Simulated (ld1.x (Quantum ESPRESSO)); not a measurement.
**LDA (PZ) TM dataset for zirconium (Zr), scalar-relativistic all-electron reference.**

ld1.x (Quantum ESPRESSO) 7.5 was run on this input:

```
&input
   title='Zr', zed=40., rel=1, dft='PZ', iswitch=3,
   config='[Kr] 4d2 5s1.75 5p0.25',
   nld=3, rlderiv=4.25, eminld=-2.0, emaxld=5.0, deld=0.02
 /
 &inputp
   pseudotype=2, tm=.true., lloc=0,
   nlcc=.true., new_core_ps=.true., rcore=2.10,
   file_pseudopw='Zr.UPF', file_wfcaegen='ae.wfc', file_wfcncgen='nc.wfc', file_beta='beta', file_chi='chi'
 /
3
5P  2  1   0.25   0.00  3.90  3.90  0.0
4D  3  2   2.00   0.00  2.55  2.55  0.0
5S  1  0   1.75   0.00  3.45  3.45  0.0
 &test
   configts(1)='4d2 5s1.75 5p0.25'
 /
```

Command:

```bash
ld1.x < Zr.in > Zr.out
```

Output (shortened: banner, matrices, multipoles, cross overlaps and the repeated all-electron block are left out):

```
Program LD1 v.7.5
     --------------------------- All-electron run ----------------------------

     Zr
     scalar relativistic calculation

     atomic number is 40.00
     dft =PZ   lsd =0 sic =0 latt =0  beta=0.20 tr2=1.0E-14
     Exchange-correlation= PZ
                           (   1   1   0   0   0   0   0)
     mesh =1225 r(mesh) = 100.59681 a.u. xmin = -7.00 dx = 0.01250
     1 Ry =  13.60569312 eV, c = 137.03599908

     n l     nl                  e(Ry)          e(Ha)          e(eV)
     1 0     1S 1( 2.00)     -1308.2359      -654.1180    -17799.4567
     2 0     2S 1( 2.00)      -181.3303       -90.6651     -2467.1240
     2 1     2P 1( 6.00)      -161.8351       -80.9175     -2201.8787
     3 0     3S 1( 2.00)       -29.6905       -14.8452      -403.9593
     3 1     3P 1( 6.00)       -23.3403       -11.6702      -317.5613
     4 0     4S 1( 2.00)        -4.0301        -2.0151       -54.8324
     4 1     4P 1( 6.00)        -2.4122        -1.2061       -32.8191
     3 2     3D 1(10.00)       -12.8819        -6.4410      -175.2674
     4 2     4D 1( 2.00)        -0.2950        -0.1475        -4.0136
     5 0     5S 1( 1.75)        -0.3523        -0.1761        -4.7929
     5 1     5P 1( 0.25)        -0.1261        -0.0630        -1.7153

     final scf error:  9.8E-15 reached in  38 iterations

     Etot =   -7189.136461 Ry,   -3594.568230 Ha,  -97813.184507 eV

     Ekin =    7389.781954 Ry,    3694.890977 Ha,  100543.105512 eV
     Encl =  -17317.639595 Ry,   -8658.819798 Ha, -235618.489946 eV
     Eh   =    2958.513085 Ry,    1479.256543 Ha,   40252.621140 eV
     Exc  =    -219.791905 Ry,    -109.895953 Ha,   -2990.421212 eV

     normalization and overlap integrals

     s(1S/1S) =  1.000000  <r> =   0.0371  <r2> =    0.0019  r(max) =   0.0241
     s(2S/2S) =  1.000000  <r> =   0.1628  <r2> =    0.0312  r(max) =   0.1368
     s(2P/2P) =  1.000000  <r> =   0.1418  <r2> =    0.0246  r(max) =   0.1093
     s(3S/3S) =  1.000000  <r> =   0.4594  <r2> =    0.2420  r(max) =   0.4111
     s(3P/3P) =  1.000000  <r> =   0.4628  <r2> =    0.2497  r(max) =   0.4010
     s(4S/4S) =  1.000000  <r> =   1.2116  <r2> =    1.6671  r(max) =   1.0764
     s(4P/4P) =  1.000000  <r> =   1.3686  <r2> =    2.1539  r(max) =   1.1748
     s(3D/3D) =  1.000000  <r> =   0.4528  <r2> =    0.2481  r(max) =   0.3451
     s(4D/4D) =  1.000000  <r> =   2.2791  <r2> =    6.4883  r(max) =   1.6058
     s(5S/5S) =  1.000000  <r> =   3.6763  <r2> =   15.4403  r(max) =   3.1147
     s(5P/5P) =  1.000000  <r> =   5.0461  <r2> =   29.5444  r(max) =   4.1005

     ------------------------ End of All-electron run ------------------------

     --------------------- Generating NC pseudopotential ---------------------

      Generating local pot.: lloc=0, matching radius rcloc =   3.4500

      Computing core charge for nlcc:

       r > 2.11 : true rho core
      Core charge pseudized with two Bessel functions
      Integrated core pseudo-charge :   8.63

      Wfc   5P  rcut= 3.901  Using Troullier-Martins method

      Wfc   4D  rcut= 2.550  Using Troullier-Martins method

     ------------------- End of pseudopotential generation -------------------

     Computing logarithmic derivative in   4.23080
     Computing logarithmic derivative in   4.23080
     Computing the partial wave expansion
       no projector for channel:   0
     R is outside the sphere for l=    1 j= 0.00
     R is outside the sphere for l=    2 j= 0.00

     ---------------------- Testing the pseudopotential ----------------------

     Zr
     scalar relativistic calculation

     atomic number is 40.00   valence charge is  4.00
     dft =PZ   lsd =0 sic =0 latt =0  beta=0.20 tr2=1.0E-14
     mesh =1225 r(mesh) = 100.59681 xmin = -7.00 dx = 0.01250

     n l     nl             e AE (Ry)        e PS (Ry)    De AE-PS (Ry)
     3 2     4D   1( 2.00)       -0.29500       -0.29500        0.00000
     1 0     5S   1( 1.75)       -0.35227       -0.35227        0.00000
     2 1     5P   1( 0.25)       -0.12607       -0.12607        0.00000

     eps = 5.2E-16  iter = 12

     Etot =   -7189.136461 Ry,   -3594.568230 Ha,  -97813.184507 eV
     Etotps =   -15.452004 Ry,      -7.726002 Ha,    -210.235226 eV

     Ekin =       5.679393 Ry,       2.839697 Ha,      77.272080 eV
     Encl =      -8.064728 Ry,      -4.032364 Ha,    -109.726218 eV
     Ehrt =       4.761927 Ry,       2.380963 Ha,      64.789313 eV
     Ecxc =     -12.265932 Ry,      -6.132966 Ha,    -166.886511 eV
     (Ecc =      -9.713876 Ry,      -4.856938 Ha,    -132.164012 eV)
     Epseu=      -5.562663 Ry,      -2.781332 Ha,     -75.683889 eV

     ---------------------- End of pseudopotential test ----------------------
```

Generation and configuration tests took about 3.9 s on one core of a shared server CPU.
